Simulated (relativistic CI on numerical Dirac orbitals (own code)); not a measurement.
Radial Dirac CI calculation of Rn+.

Command:

```sh
python run_levels.py task.json out
```

Input:

```
atom Rn  Z=86  charge=1  electrons=85
nucleus A=222  rms_radius_fm=5.6915
hamiltonian dirac-coulomb  breit=on  qed=on  c_scale=1
orbitals kli  potential=per-configuration
slater_scale 0.6
correlation none
mixing on
grid step=0.0125 r_max=129.7
scf mixing=0.4 start=thomas-fermi max_iterations=150 tolerance=2e-08 node_fill=0.05
configurations
  [Xe] 4f14 5d10 6s2 6p5
  [Xe] 4f14 5d10 6s2 6p4 6d
  [Xe] 4f14 5d10 6s 6p6
end
```

Output:

```
SCF 1: [Xe] 4f14 5d10 6s2 6p5
 iter      energy (Ha)   residual   last orbital (Ha)
    1    -23599.963397   4.64e-01     -0.41340
    2    -23601.182418   2.28e-01     -0.57184
    3    -23601.395930   6.20e-02     -0.67203
    4    -23601.414994   1.10e-02     -0.69784
    5    -23601.416091   6.08e-03     -0.69376
    6    -23601.416203   5.18e-04     -0.68879
    7    -23601.416321   6.49e-05     -0.68842
    8    -23601.416328   9.63e-05     -0.68839
    9    -23601.416337   1.25e-05     -0.68846
   10    -23601.416336   1.17e-07     -0.68846
   11    -23601.416336   5.88e-08     -0.68846
   12    -23601.416336   1.05e-09     -0.68846
SCF 2: [Xe] 4f14 5d10 6s2 6p4 6d
 iter      energy (Ha)   residual   last orbital (Ha)
    1    -23599.422177   4.58e-01     -0.21181
    2    -23600.706075   2.27e-01     -0.25318
    3    -23600.923554   7.06e-02     -0.27098
    4    -23600.946202   1.19e-02     -0.26729
    5    -23600.947257   5.87e-03     -0.26369
    6    -23600.947367   8.52e-04     -0.26106
    7    -23600.947501   2.63e-04     -0.26039
    8    -23600.947516   5.61e-05     -0.26026
    9    -23600.947522   1.50e-05     -0.26023
   10    -23600.947521   2.25e-06     -0.26022
   11    -23600.947521   1.89e-07     -0.26022
   12    -23600.947521   6.92e-09     -0.26022
SCF 3: [Xe] 4f14 5d10 6s 6p6
 iter      energy (Ha)   residual   last orbital (Ha)
    1    -23599.224109   4.57e-01     -0.41340
    2    -23600.560512   2.29e-01     -0.58795
    3    -23600.771150   7.10e-02     -0.67540
    4    -23600.792489   1.34e-02     -0.69854
    5    -23600.794387   4.63e-03     -0.69532
    6    -23600.794524   5.01e-04     -0.69104
    7    -23600.794641   6.58e-05     -0.69092
    8    -23600.794644   1.14e-04     -0.69086
    9    -23600.794654   1.34e-05     -0.69095
   10    -23600.794654   1.28e-07     -0.69094
   11    -23600.794654   8.82e-08     -0.69094
   12    -23600.794654   8.95e-10     -0.69094
orbital energies (Ha): 5s -7.8094  5p1/2 -6.0104  5p3/2 -4.8251  5d3/2 -2.2483  5d5/2 -2.0889  6s -1.2569  6p1/2 -0.8297  6p3/2 -0.6885
configuration averages (Ha): Dirac-Coulomb, Breit, QED
  6s2 6p5                     -23601.416336   29.373270   20.394437
  6s2 6p4 6d                  -23600.947521   29.372282   20.394453
  6s 6p6                      -23600.794654   29.373284   20.392044
levels: no., configuration, term, J, E (cm-1), weight
   1 6s2 6p5                2P*  3/2              0.0  1.00
   2 6s2 6p5                2P*  1/2          32207.5  1.00
   3 6s2 6p4 6d             4D   3/2          85879.6  0.40
   4 6s2 6p4 6d             4D   5/2          85892.1  0.55
   5 6s2 6p4 6d             4D   7/2          86035.0  0.56
   6 6s2 6p4 6d             2P   1/2          86397.4  0.58
   7 6s2 6p4 6d             4F   9/2          87204.6  0.73
   8 6s2 6p4 6d             2F   7/2          88687.5  0.54
   9 6s2 6p4 6d             4P   1/2          89722.7  0.45
  10 6s2 6p4 6d             2D   3/2          92663.2  0.48
  11 6s2 6p4 6d             2D   5/2          95014.8  0.41
  12 6s2 6p4 6d             2D   3/2          97836.6  0.42
  13 6s2 6p4 6d             2D   5/2          98827.9  0.53
  14 6s2 6p4 6d             4D   1/2         116866.4  0.77
lowest total energy -23551.697545 Ha
end: converged
```

Against the reference input this run has: start potential thomas-fermi, Slater scale 0.6. The reference run ends at -23551.697629 Ha with Breit and QED terms.

With so few configurations and no correlation, terms lie too far apart (by 10 to 50 % or more near neutrality), their order can be wrong, and levels of other configurations are missing.
